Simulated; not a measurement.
Al2+, 11 electrons, occupied as [Ne] 3s1. All-electron calculation, Dirac Kohn-Sham, revPBE, spin-unpolarised, spherical densities, finite nucleus; Fermi nuclear charge, rms radius 3.061 fm. Program: a radial shooting solver on a logarithmic mesh with Libxc functionals.

Normalised radial functions P(r) = r R(r) (large component), r in bohr:

r	1s1/2	2s1/2	2p3/2
0.007147	0.5978	0.1556	0.0034
0.01024	0.8217	0.2136	0.0068
0.0148	1.1171	0.2897	0.0137
0.02139	1.4795	0.3818	0.0275
0.0309	1.8870	0.4818	0.0540
0.04464	2.2801	0.5682	0.1033
0.06451	2.5501	0.5994	0.1907
0.0932	2.5545	0.5118	0.3348
0.1347	2.1875	0.2385	0.5490
0.1946	1.4998	-0.2393	0.8212
0.2811	0.7519	-0.8165	1.0891
0.4029	0.2500	-1.2369	1.2326
0.5822	0.0439	-1.2678	1.1449
0.8411	0.0032	-0.8926	0.8249
1.215	0.0001	-0.4073	0.4282
1.756	0.0000	-0.1067	0.1434
2.537	0.0000	-0.0131	0.0261
3.666	0.0000	-0.0005	0.0019
5.296	0.0000	0.0000	0.0000
7.652	0.0000	0.0000	0.0000

1s1/2: eigenvalue -1532.6 eV, 0 radial nodes, <r> = 0.120 bohr, 90 % of the charge inside 0.215 bohr. 2s1/2: eigenvalue -128.86 eV, 1 radial node at r = 0.165 bohr, <r> = 0.624 bohr, 90 % of the charge inside 0.987 bohr. 2p3/2: eigenvalue -90.062 eV, 0 radial nodes, <r> = 0.601 bohr, 90 % of the charge inside 1.02 bohr.

The run behind this took 0.12 s of wall time on one thread of Intel Xeon Platinum 8259CL. The host was shared with other jobs, which can slow a run.
